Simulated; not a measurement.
Trend from O3+ to Po3+: ionisation energy by Delta-SCF between NIST ground configurations, and size. All-electron calculation, Dirac Kohn-Sham, LDA (Slater exchange, Perdew-Wang correlation), spin-unpolarised, spherical densities, finite nucleus; open shells are shared between the two j in proportion to 2j + 1; Fermi nuclear charge, rms radius of each element as measured or else 0.836 A^(1/3) + 0.57 fm. Program: a radial shooting solver on a logarithmic mesh with Libxc functionals.

[
 {"species": "O3+", "configuration": "[He] 2s2 2p1", "configuration of the ion": "[He] 2s2", "IE (eV)": "76.964", "NIST (eV)": "77.414", "kind": "exp.", "-e(HOMO) (eV)": "65.023 (2p3/2)", "outermost": "2s1/2", "<r> outermost (bohr)": "0.981"},
 {"species": "S3+", "configuration": "[Ne] 3s2 3p1", "configuration of the ion": "[Ne] 3s2", "IE (eV)": "46.981", "NIST (eV)": "47.22", "kind": "semi-emp.", "-e(HOMO) (eV)": "40.367 (3p3/2)", "outermost": "3p3/2", "<r> outermost (bohr)": "1.66"},
 {"species": "Se3+", "configuration": "[Ar] 3d10 4s2 4p1", "configuration of the ion": "[Ar] 3d10 4s2", "IE (eV)": "42.577", "NIST (eV)": "42.947", "kind": "exp.", "-e(HOMO) (eV)": "36.546 (4p3/2)", "outermost": "4p3/2", "<r> outermost (bohr)": "1.88"},
 {"species": "Te3+", "configuration": "[Kr] 4d10 5s2 5p1", "configuration of the ion": "[Kr] 4d10 5s2", "IE (eV)": "36.939", "NIST (eV)": "37.416", "kind": "exp.", "-e(HOMO) (eV)": "31.590 (5p3/2)", "outermost": "5p3/2", "<r> outermost (bohr)": "2.24"},
 {"species": "Po3+", "configuration": "[Hg] 6p1", "configuration of the ion": "[Hg]", "IE (eV)": "35.300", "NIST (eV)": "36", "kind": "theory", "-e(HOMO) (eV)": "29.390 (6p3/2)", "outermost": "6p3/2", "<r> outermost (bohr)": "2.41"}
]

Reference values: NIST Atomic Spectra Database (exp. = measured, semi-emp. = semi-empirical, theory = theoretical value adopted there). Spin polarisation and multiplet splitting are left out, so open shells lie too high by an amount that depends on their filling. Sharing an open shell by 2j + 1 raises it above the true ground level by a part of the spin-orbit splitting, which enters the differences from NIST.

Beside tabulated values, note that spin-unpolarised runs miss the spin-polarisation part of the exchange energy of open shells.

Time and hardware: 10 timed runs behind this took 0.01 to 0.09 s of wall time each (median 0.04 s), on one thread (processor not recorded).
